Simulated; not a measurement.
All-electron atom: the arsenic ion As4+ in [Ar] 3d(3/2: 3, 5/2: 6) 4s2 (not the ground configuration). All-electron calculation, Dirac Kohn-Sham, BLYP, spin-unpolarised, spherical densities, finite nucleus; Fermi nuclear charge, rms radius 4.0968 fm. Program: a radial shooting solver on a logarithmic mesh with Libxc functionals.

Unscreened Slater integrals over Kohn-Sham orbitals (hartree). Large and small components are both included.

\begin{tabular}{lr}
integral & value \\ \hline
F0(4s1/2,4s1/2) & 0.55259 \\
F0(4s1/2,3d5/2) & 0.69681 \\
G2(4s1/2,3d5/2) & 0.068246 \\
F0(4s1/2,3d3/2) & 0.69733 \\
G2(4s1/2,3d3/2) & 0.067548 \\
F0(4s1/2,3p3/2) & 0.70124 \\
G1(4s1/2,3p3/2) & 0.052746 \\
F0(3d5/2,3d5/2) & 1.4215 \\
F2(3d5/2,3d5/2) & 0.67738 \\
F4(3d5/2,3d5/2) & 0.42544 \\
F0(3d5/2,3d3/2) & 1.4257 \\
F2(3d5/2,3d3/2) & 0.67921 \\
G2(3d5/2,3d3/2) & 0.67802 \\
G4(3d5/2,3d3/2) & 0.42585 \\
F0(3d5/2,3p3/2) & 1.4412 \\
F2(3d5/2,3p3/2) & 0.69085 \\
G1(3d5/2,3p3/2) & 0.83774 \\
G3(3d5/2,3p3/2) & 0.51800 \\
F0(3d3/2,3d3/2) & 1.4300 \\
F2(3d3/2,3d3/2) & 0.68107 \\
F0(3d3/2,3p3/2) & 1.4454 \\
F2(3d3/2,3p3/2) & 0.69225 \\
G1(3d3/2,3p3/2) & 0.83818 \\
G3(3d3/2,3p3/2) & 0.51838 \\
F0(3p3/2,3p3/2) & 1.4750 \\
F2(3p3/2,3p3/2) & 0.73903 \\
\end{tabular}

Run time: the run behind this took 0.07 s of wall time on one thread (processor not recorded).
